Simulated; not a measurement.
C₂H₉BSSi (`CB[SiH](C)S`). Charge 0, multiplicity 1.

```xyz
14

C     1.872   -0.029    0.823
B     0.808    1.039    0.339
Si   -0.750    0.635   -0.777
C    -1.389   -1.060   -1.238
S    -1.007    0.960    1.441
H     2.728   -0.010    0.139
H     1.502   -1.059    0.835
H     2.259    0.197    1.820
H     1.060    2.214    0.368
H    -1.567    1.698   -1.420
H    -0.869   -1.838   -0.676
H    -2.463   -1.153   -1.065
H    -1.203   -1.238   -2.302
H    -0.979   -0.357    1.711
```

List the harmonic frequencies (cm⁻¹, unscaled) at PBE0-D4/def2-TZVP. (An estimate is asked.)

The program gave: 96, 153, 164, 193, 208, 253, 290, 411, 476, 558, 619, 659, 707, 733, 781, 805, 850, 897, 932, 1001, 1103, 1272, 1326, 1444, 1448, 1459, 1469, 2216, 2564, 2699, 3028, 3049, 3094, 3102, 3129, 3146.

Is this a minimum?

Yes, all 36 modes are real.

Give the ideal-gas thermochemistry at 298.15 K and 1 bar (rigid rotor, harmonic oscillator; point group C1, symmetry number 1).

Zero-point energy 277.2 kJ/mol; H(298) − E = 302.0 kJ/mol; entropy 368.6 J/(mol·K), of which translation 166.8, rotation 114.9, vibration 86.8; G(298) − E = 192.1 kJ/mol. Modes under 100 cm⁻¹ are hindered rotations or soft bends, so the harmonic entropy is rough.

Wall times of runs on this molecule (14 atoms): PBE0-D4/def2-TZVP relaxation, 43 s; PBE0-D4/def2-TZVP vibrational analysis, 3.9 min. They ran on 4 threads of Arm Neoverse V2. The hosts were shared, and the program was a development build.
